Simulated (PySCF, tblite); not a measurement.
Isomers of C5H15N3Si. Level: GFN2-xTB in tblite, geometry and Hessian alike; calculated harmonic values, unscaled, isolated species. Against measured fundamentals such values can be off by several per cent, at times by over 20. Modes of hydrogen on silicon can be 10 to 20 % off. One conformer each.

Electronic energies: PBE0/pcSseg-1 single points on the GFN2-xTB geometries (PySCF, gas phase).

| SMILES | electronic energy, lowest = 0 (kcal/mol) |
| --- | --- |
| CC1(N[Si](C)(N)N)CC1 | 0.0 |
| CN1CC[Si@@]1(N)CCN | 22.2 |
| C=C([SiH2]N)N(C)CCN | 55.3 |

Problem. How do GFN2-xTB zero-point energies change the relative energies?

Solution. 
| SMILES | ZPE (kcal/mol) | of it from modes above 1550 cm⁻¹ | electronic (kcal/mol) | with ZPE, lowest = 0 (kcal/mol) | lowest mode (cm⁻¹) | rings |
| --- | --- | --- | --- | --- | --- | --- |
| CC1(N[Si](C)(N)N)CC1 | 127.2 | 68.7 | 0.0 | 0.0 | 32 | 1 |
| CN1CC[Si@@]1(N)CCN | 129.1 | 68.1 | 22.2 | 24.1 | 38 | 1 |
| C=C([SiH2]N)N(C)CCN | 125.2 | 68.6 | 55.3 | 53.4 | 61 | 0 |

The zero-point energies span 3.9 kcal/mol, from `C=C([SiH2]N)N(C)CCN` to `CN1CC[Si@@]1(N)CCN`. The order is unchanged.

Problem. And how do the electronic energies of GFN2-xTB itself compare?

Solution. `CC1(N[Si](C)(N)N)CC1` 0.0; `CN1CC[Si@@]1(N)CCN` 16.9; `C=C([SiH2]N)N(C)CCN` 30.8 kcal/mol, lowest = 0. Against the energies above, taken from the same isomer `CC1(N[Si](C)(N)N)CC1`, the largest difference is 24.5 kcal/mol.

Problem. What do entropy and thermal enthalpy add at 298.15 K and 1 bar (rigid rotor, harmonic oscillator, one conformer each)?

Solution. 
```json
{"SMILES": "CC1(N[Si](C)(N)N)CC1", "point group": "C1", "symmetry number": "1", "S (cal/(mol K))": "115.5", "H − H(0) (kcal/mol)": "9.30", "ZPE + H − H(0) − TS (kcal/mol)": "102.0"}
{"SMILES": "CN1CC[Si@@]1(N)CCN", "point group": "C1", "symmetry number": "1", "S (cal/(mol K))": "109.6", "H − H(0) (kcal/mol)": "8.43", "ZPE + H − H(0) − TS (kcal/mol)": "104.8"}
{"SMILES": "C=C([SiH2]N)N(C)CCN", "point group": "C1", "symmetry number": "1", "S (cal/(mol K))": "106.7", "H − H(0) (kcal/mol)": "8.37", "ZPE + H − H(0) − TS (kcal/mol)": "101.8"}
```

Wall times with 24 atoms in the input: PBE0/pcSseg-1 NMR shielding in PySCF (3 runs), 88 s to 2.8 min each. They ran on one thread of Arm Neoverse N1 or Intel Xeon at 2.5 GHz. The hosts were shared, so the times are rough.
